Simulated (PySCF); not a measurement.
Ga(H)2(F)(OH2) (FGaH₄O), SMILES O.[GaH2][F] (of its parts, which are bonded in the computed structure), neutral, multiplicity 1.

Coordinates come from a PBE-D3(BJ)/def2-TZVP optimisation.

Calculation: C-PCM-PBE0/def2-SVP (PySCF).

The values are the electrostatic part of the solvation free energy, E(continuum) − E(gas) at the gas-phase geometry, in a cavity of scaled van der Waals radii (PySCF's table); cavitation and dispersion terms are not included. A continuum can't describe solvent molecules that bind to the metal. In vacuum the orbital gap is 8.20 eV. The dipole moment in vacuum is 3.12 D.

Q: Estimate the values in water (ε = 78.36), ethylethanoate (ε = 5.99), tetrahydrofuran (ε = 7.43). (Estimate from the structure and the level; the computed values follow.)

A: 
```json
[
 {"solvent": "water", "ε": "78.36", "ΔG(elec) (kcal/mol)": "-9.5", "dipole (D)": "3.69", "gap (eV)": "8.55"},
 {"solvent": "ethylethanoate", "ε": "5.99", "ΔG(elec) (kcal/mol)": "-7.9", "dipole (D)": "3.59", "gap (eV)": "8.51"},
 {"solvent": "tetrahydrofuran", "ε": "7.43", "ΔG(elec) (kcal/mol)": "-8.2", "dipole (D)": "3.61", "gap (eV)": "8.52"}
]
```
